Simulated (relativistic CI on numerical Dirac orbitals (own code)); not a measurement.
Fm2+ (5f12) in a crystal field

Calculated by Dirac-Coulomb-Breit CI, KLI orbitals optimised for each configuration, a model potential for QED, valence Slater integrals scaled by 0.75, one configuration in a parametric crystal field (own radial code).

Field parameters in Wybourne normalisation. The field is a parameter set, without covalency.

S and J are read from ⟨S²⟩ = S(S + 1) and ⟨J²⟩ = J(J + 1) of each level; they are not fictitious spins.

D4h, B20 = 1460, B40 = 240, B44 = -1960, B60 = -860, B64 = 360 cm⁻¹, the lowest 10 levels:

```
E (cm⁻¹)  Degeneracy  Irrep     S     J
     0.0           1     A1  0.98  5.96
    70.5           2      E  0.98  5.96
     172           1     B1  0.98  5.97
     642           1     B2  0.98  6.00
     657           2      E  0.98  6.00
     662           1     A2  0.98  5.99
     807           1     A1  0.98  5.98
     832           2      E  0.98  5.99
    1207           1     B1  0.98  5.99
    1217           1     B2  0.98  5.98
```

D4h, B20 = 1620, B40 = 3260, B44 = 810, B60 = 480, B64 = 510 cm⁻¹, the lowest 10 levels:

```csv
E (cm⁻¹),Degeneracy,Irrep,S,J
0.0,2,E,0.98,5.98
8.8,1,B2,0.98,5.97
42.8,1,A1,0.98,5.96
95.6,1,A2,0.98,5.97
355,2,E,0.97,5.96
359,1,A1,0.97,5.93
369,1,B1,0.98,5.99
563,2,E,0.98,6.00
1352,1,B2,0.98,5.99
1353,1,B1,0.98,5.99
```

C2v, B20 = -110, B22 = 180, B40 = 510, B42 = 230, B44 = -990, B60 = -790, B62 = -510, B64 = -20, B66 = -920 cm⁻¹, the lowest 16 levels:

```csv
E (cm⁻¹),Degeneracy,S,J
0.0,1,0.98,6.00
16.6,1,0.98,6.00
149,1,0.98,5.99
189,1,0.98,6.00
257,1,0.98,6.00
356,1,0.98,6.00
369,1,0.98,5.99
414,1,0.98,6.00
442,1,0.98,5.99
456,1,0.98,6.00
463,1,0.98,5.98
609,1,0.98,5.99
630,1,0.98,5.99
3031,1,0.73,4.02
3134,1,0.74,4.01
3228,1,0.74,4.01
```

C2v, B20 = 990, B22 = -330, B40 = 960, B42 = 650, B44 = -650, B60 = -150, B62 = 10, B64 = -220, B66 = -860 cm⁻¹, the lowest 16 levels:

```
E (cm⁻¹)  Degeneracy     S     J
     0.0           1  0.98  5.99
     0.6           1  0.98  5.99
     152           1  0.98  6.00
     193           1  0.98  6.00
     218           1  0.98  5.99
     301           1  0.98  5.98
     470           1  0.98  5.98
     472           1  0.98  5.99
     517           1  0.98  6.00
     518           1  0.98  6.00
     556           1  0.98  5.99
     846           1  0.98  5.99
     848           1  0.98  5.98
    3130           1  0.74  4.00
    3213           1  0.74  4.02
    3237           1  0.74  4.02
```

D3h, B20 = 780, B40 = -300, B60 = -1260, B66 = 1110 cm⁻¹, the lowest 16 levels:

```
E (cm⁻¹)  Degeneracy     S     J
     0.0           1  0.98  6.00
    51.9           2  0.98  6.00
     188           2  0.98  6.00
     271           1  0.98  6.00
     364           2  0.98  5.99
     509           2  0.98  5.99
     604           1  0.98  6.00
     648           1  0.98  6.00
     653           1  0.98  5.99
    3118           2  0.74  4.02
    3267           1  0.74  4.01
    3289           2  0.74  4.01
    3314           2  0.75  4.00
    3406           1  0.75  4.01
    3553           1  0.76  4.00
   11902           2  0.64  2.08
```

The next free-ion level lies 2947 cm⁻¹ above the lowest; the field splits the ground level into components whose J stays near 6 as long as their spread is small against that gap.

Levels of this model without a field, named by their leading LS term (the scale mimics covalency, so terms lie below those of the real free ion): ³H6 0, ³F4 2947, ¹D2 11719, ³H5 13076, ³F4 16254, ³F3 17103, ³P2 25692, ³P0 26117 cm⁻¹.
